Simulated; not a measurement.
Bh I, 107 electrons, occupied as [Rn] 5f14 6d5 7s1 7d1 (not the ground configuration).

All-electron calculation, scalar-relativistic Kohn-Sham, PBEsol, spin-polarised, spherical densities, finite nucleus; open shells are filled with parallel spins first (spin-orbit coupling, left out, can overturn this in heavy ions); Fermi nuclear charge, rms radius 5.97 fm (estimated from 0.836 A^(1/3) + 0.57 fm). Program: a radial shooting solver on a logarithmic mesh with Libxc functionals.

Energy parts (eV):
part                       energy
total                 -1128466.03
kinetic                1439002.23
electron-nucleus      -2958457.19
Hartree                 407752.73
exchange-correlation    -16763.80

Orbitals (lengths in bohr, moments of r in powers of bohr; <r^-3> diverges for s and p1/2):
orbital  occ.  eigenvalue (eV)  <r^-3>
1s up       1        -169816.0       -
1s down     1        -169816.0       -
2s up       1        -33811.02       -
2s down     1        -33810.90       -
2p up       3        -26212.01   93200
2p down     3        -26211.90   93200
3s up       1        -8941.507       -
3s down     1        -8941.461       -
3p up       3        -6898.766   24040
3p down     3        -6898.719   24040
3d up       5        -5532.623    2257
3d down     5        -5532.542    2257
4s up       1        -2483.753       -
4s down     1        -2483.653       -
4p up       3        -1821.225    6829
4p down     3        -1821.131    6829
4d up       5        -1300.834   600.4
4d down     5        -1300.724   600.4
4f up       7        -799.0344   140.4
4f down     7        -798.9307   140.4
5s up       1        -612.4189       -
5s down     1        -612.1910       -
5p up       3        -394.9487    1876
5p down     3        -394.7469    1875
5d up       5        -210.0964   142.3
5d down     5        -209.8852   142.3
5f up       7         -40.9754   21.41
5f down     7         -40.4086   21.68
6s up       1        -102.6240       -
6s down     1        -101.5075       -
6p up       3         -49.3870   316.5
6p down     3         -47.1280   330.1
6d up       5         -10.1962   11.20
6d down     0          -6.6216   11.78
7s up       1         -12.4666       -
7p up       0          -4.4113   29.36
7d up       1          -0.7823  0.1820

The highest occupied level is 7d up at -0.782 eV. The configuration is held as typed, so some empty levels lie below it. The electron density at the nucleus is 2.563e+07 e/bohr^3 (large components only). Spin moment in Bohr magnetons: 7. The spin density at the nucleus is 857.8 e/bohr^3 (1s 2.3, 2s -6.3, 3s 2.7, 4s 3.6, 5s 1.5, 6s -139.1, 7s 993.1).

Time and hardware: the run behind this took 0.55 s (wall time) on one thread (processor not recorded).
